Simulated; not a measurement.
Two members of one family (AlEt3 adduct), computed with an electronic-structure code in the gas phase. Binding counts from free atoms in the multiplicity of their measured ground term, without zero-point energy. The structures are stationary points that may keep the symmetry of their start.

First: Al(NMe3)Et3 (singlet, charge 0, PBE-D4/def2-SVP geometry).

| atom | x (Å) | y (Å) | z (Å) |
| --- | --- | --- | --- |
| Al1 | -0.098 | -0.389 | -0.072 |
| N2 | 0.149 | 1.531 | 0.830 |
| C3 | 0.173 | 1.362 | 2.299 |
| C4 | 1.422 | 2.129 | 0.371 |
| C5 | -0.988 | 2.388 | 0.434 |
| H6 | 0.332 | 2.340 | 2.807 |
| H7 | 0.994 | 0.673 | 2.576 |
| H8 | -0.782 | 0.924 | 2.638 |
| H9 | 2.265 | 1.480 | 0.673 |
| H10 | 1.420 | 2.208 | -0.732 |
| H11 | 1.564 | 3.142 | 0.811 |
| H12 | -0.994 | 2.511 | -0.664 |
| H13 | -1.936 | 1.906 | 0.738 |
| H14 | -0.917 | 3.390 | 0.916 |
| C15 | 1.714 | -1.217 | 0.183 |
| C16 | 1.697 | -2.726 | -0.121 |
| H17 | 2.091 | -1.062 | 1.222 |
| H18 | 2.465 | -0.720 | -0.474 |
| H19 | 2.691 | -3.215 | -0.009 |
| H20 | 0.999 | -3.273 | 0.548 |
| H21 | 1.360 | -2.933 | -1.160 |
| C22 | -0.606 | -0.022 | -1.977 |
| C23 | 0.346 | 0.767 | -2.888 |
| H24 | -1.634 | 0.407 | -2.033 |
| H25 | -0.728 | -1.049 | -2.396 |
| H26 | 0.061 | 0.739 | -3.963 |
| H27 | 0.390 | 1.848 | -2.618 |
| H28 | 1.390 | 0.390 | -2.826 |
| C29 | -1.593 | -1.181 | 1.013 |
| C30 | -2.282 | -2.362 | 0.305 |
| H31 | -2.366 | -0.411 | 1.256 |
| H32 | -1.207 | -1.519 | 2.003 |
| H33 | -3.107 | -2.816 | 0.899 |
| H34 | -2.720 | -2.057 | -0.670 |
| H35 | -1.567 | -3.185 | 0.082 |

| level | HOMO (eV) | LUMO (eV) | gap (eV) | binding per atom (eV) |
| --- | --- | --- | --- | --- |
| PBE-D4/def2-SVP | -4.90 | 0.17 | 5.07 | 4.04 |
| PBE-D4/def2-TZVP | -5.02 | -0.23 | 4.79 | 4.00 |
| r2SCAN-D4/def2-TZVP | -5.25 | 0.30 | 5.55 | 3.95 |
| PBE0-D4/def2-SVP | -6.17 | 1.03 | 7.20 | 4.00 |
| PBE0-D4/def2-TZVP | -6.23 | 0.58 | 6.82 | 3.96 |

Second: Al(NH2tBu)Et3 (singlet, charge 0, PBE-D4/def2-SVP geometry).

Cartesian coordinates in Å:
```
Al 0.112 0.409 -0.798
N -0.990 -0.772 0.549
C -0.449 -1.476 1.763
C -1.507 -2.464 2.285
C 0.827 -2.223 1.351
C -0.141 -0.415 2.827
H -1.793 -0.185 0.831
H -1.394 -1.479 -0.087
H -2.448 -1.939 2.555
H -1.142 -2.989 3.190
H -1.746 -3.236 1.523
H 0.624 -2.949 0.537
H 1.602 -1.516 0.994
H 1.237 -2.783 2.215
H 0.604 0.317 2.460
H -1.058 0.139 3.118
H 0.264 -0.897 3.738
C 1.401 1.541 0.241
C 2.106 2.565 -0.672
H 2.170 0.922 0.758
H 0.866 2.087 1.054
H 2.811 3.233 -0.128
H 2.695 2.067 -1.473
H 1.374 3.228 -1.185
C -1.463 1.426 -1.522
C -2.190 2.323 -0.507
H -2.189 0.732 -2.009
H -1.091 2.058 -2.362
H -3.047 2.890 -0.936
H -2.615 1.747 0.351
H -1.503 3.072 -0.057
C 0.865 -0.979 -2.040
C 1.256 -0.417 -3.420
H 0.118 -1.798 -2.183
H 1.748 -1.479 -1.581
H 1.651 -1.188 -4.118
H 0.392 0.064 -3.928
H 2.043 0.364 -3.335
```

Task: Estimate the same table for the second.

Result: 
```json
{"level": "PBE-D4/def2-SVP", "HOMO (eV)": "-4.87", "LUMO (eV)": "-0.35", "gap (eV)": "4.52", "binding per atom (eV)": "4.08"}
{"level": "PBE-D4/def2-TZVP", "HOMO (eV)": "-4.98", "LUMO (eV)": "-0.77", "gap (eV)": "4.21", "binding per atom (eV)": "4.05"}
{"level": "r2SCAN-D4/def2-TZVP", "HOMO (eV)": "-5.21", "LUMO (eV)": "-0.25", "gap (eV)": "4.96", "binding per atom (eV)": "3.99"}
{"level": "PBE0-D4/def2-SVP", "HOMO (eV)": "-6.14", "LUMO (eV)": "0.51", "gap (eV)": "6.65", "binding per atom (eV)": "4.04"}
{"level": "PBE0-D4/def2-TZVP", "HOMO (eV)": "-6.20", "LUMO (eV)": "0.05", "gap (eV)": "6.24", "binding per atom (eV)": "4.00"}
```

Wall times with 35 to 38 atoms in the input: PBE-D4/def2-SVP single point (3 runs), 4.5 to 8.5 s each; PBE-D4/def2-TZVP single point (2 runs), 10 to 18 s each; r2SCAN-D4/def2-TZVP single point (2 runs), 13 to 26 s each; PBE0-D4/def2-TZVP single point (2 runs), 18 to 31 s each; PBE-D4/def2-SVP relaxation (2 runs), 41 to 52 s each; PBE0-D4/def2-SVP single point (7 runs), 8 s to 2.8 min each. They ran on 4 threads of Arm Neoverse V1 or Intel Xeon 6975P-C. Launch command: `dft run in.yaml --threads 4 --pin off --events-out ev --progress --plain --max-ram 6963MiB`. This isn't a like-for-like benchmark. The hosts were shared, and the program was a development build.
